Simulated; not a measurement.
Consider the redistribution: `COBBr` + `CCO[SiH2]Cl` → `COB(C)Br` + `CO[SiH2]Cl`.

Gas-phase electronic energies from the program, PBE0-D4/def2-TZVP geometries. CCSD(T)/CBS is the MP2 limit (def2-TZVPP, def2-QZVPP) plus CCSD(T) − MP2 in def2-TZVPP, frozen cores. DFT in def2-TZVPP. For Br outer-core shells are correlated without core-valence functions, which leaves a few kJ/mol of doubt a bond. Scalar relativity is left out up to krypton. One conformer a species, not always the lowest.

```json
{"level": "PBE-D4", "ΔE (eV)": "-0.46"}
{"level": "BHLYP-D4", "ΔE (eV)": "-0.43"}
```

**Question.** What does CCSD(T)/CBS give? (Estimate.)

**Answer.** The program gave: -0.44 eV. The listed levels differ from it by -0.02, 0.01 eV.

Largest T1 diagnostic among the species: 0.011.

Leaving LDA and LC-ωPBE aside and taking each functional with its dispersion term where it has one, the values, not all of them listed here, spread over 0.07 eV, from B97M-V to B2PLYP. LDA lies −0.04 eV from PBE without D4. At CCSD(T), def2-SVP lies +0.08 eV from the extrapolated value and def2-TZVPP +0.02 eV.

CCSD(T)/CBS has its own doubt, a few kJ/mol and more with outer-core shells, so smaller differences from it don't rank the levels.

Wall-clock times of runs on species here (8 to 12 atoms): PBE-D4/def2-TZVPP single point (4 runs), 1.1 to 4.7 s each; PBE0-D4/def2-TZVP vibrational analysis (4 runs), 51 s to 5.1 min each. They ran on 2 to 4 threads of Arm Neoverse N1 (where recorded). Some hosts were shared, so the times are rough. The program was a development build.
